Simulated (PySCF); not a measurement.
An unknown gives this computed stick spectrum. The calculation used PySCF 2.14.0, density-fitted response routines, TDDFT CAM-B3LYP/def2-SVPD, vertical, gas phase, core orbitals frozen in the response. Geometries: GFN2-xTB, one conformer each.

```csv
state,λ (nm),f
S1,208.9,0.0019
S2,197.8,0.0054
S3,192.2,0.027
S4,188.4,0.024
S5,183.0,0.015
S6,176.4,0.0096
S7,173.1,0.034
S8,170.3,0.0049
```

Triplets computed (Tamm–Dancoff): 5.53, 6.00, 6.13 eV.

**Question.** Which candidate is it?
A. `CC(=O)O/C=N/[SiH3]`
B. `N[Si@@H]1COC[SiH2]N1`
C. `C=NC(=C)O[SiH2]O`

**Answer.** B. Its S1, at 5.93 eV, is the highest among the candidates; the nearest of the others has S1 at 4.49 eV. S1 is HOMO→LUMO+1 (60%), HOMO→LUMO+3 (11%), HOMO→LUMO (11%). Löwdin shares by element: HOMO oxygen 40%, carbon 22%, nitrogen 8% or more (atoms not listed hold the other 30%); LUMO silicon 37%, hydrogen 27% or more (atoms not listed hold the other 36%). At the same level the other candidates give, for their lowest levels:
- `CC(=O)O/C=N/[SiH3]`: 276 nm (f 0.000); 223 nm (f 0.001); 190 nm (f 0.018); 177 nm (f 0.366); 173 nm (f 0.000); T1 4.00 eV; HOMO -8.49, LUMO 0.28 eV
- `C=NC(=C)O[SiH2]O`: 287 nm (f 0.063); 240 nm (f 0.043); 193 nm (f 0.027); 183 nm (f 0.012); 174 nm (f 0.199); T1 3.09 eV; HOMO -7.90, LUMO -0.32 eV

Run times: 3 timed runs behind this (TDDFT CAM-B3LYP/def2-SVPD; inputs of 14 to 17 atoms) needed 40 to 98 s of wall time each, on one thread of Arm Neoverse N1 or Arm Neoverse V1 (where recorded). Some hosts were shared with other jobs.
